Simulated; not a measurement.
Li II, configuration 1s1.5 2p0.5 (fractional occupations, a model configuration). Calculated with a radial shooting solver on a logarithmic mesh with Libxc functionals: scalar-relativistic Kohn-Sham, BLYP, spin-unpolarised, spherical densities, finite nucleus; Fermi nuclear charge, rms radius 2.444 fm.

Radial electron density D(r) = 4 pi r^2 rho(r):

```
   r/bohr * D(r) (the largest magnitude, 2.22, reaches the edge; | marks zero)
  0.05145 |      *
  0.05709 |       *
  0.06284 |         *
  0.06973 |          *
  0.07737 |            *
  0.08517 |              *
   0.0945 |                 *
   0.1049 |                    *
   0.1164 |                       *
   0.1281 |                          *
   0.1421 |                              *
   0.1577 |                                 *
   0.1736 |                                     *
   0.1926 |                                         *
   0.2137 |                                            *
   0.2371 |                                                *
    0.261 |                                                  *
   0.2896 |                                                    *
   0.3214 |                                                      *
   0.3538 |                                                      *
   0.3925 |                                                     *
   0.4356 |                                                   *
   0.4833 |                                                *
    0.532 |                                             *
   0.5903 |                                        *
    0.655 |                                  *
    0.721 |                             *
      0.8 |                        *
   0.8877 |                  *
    0.985 |              *
    1.084 |           *
    1.203 |        *
    1.335 |      *
    1.469 |     *
     1.63 |    *
    1.809 |   *
    2.007 |   *
     2.21 |   *
    2.452 |   *
    2.721 |   *
    2.995 |  *
    3.323 |  *
    3.687 | *
    4.091 | *
    4.504 |*
    4.997 |*
    5.545 *
    6.104 *
    6.773 *
    7.515 *
    8.338 *
    9.179 *
```

D(r) has 1 maximum, at r = 0.348 bohr.

Cost: the calculation behind this took 0.04 s on one thread (processor not recorded).
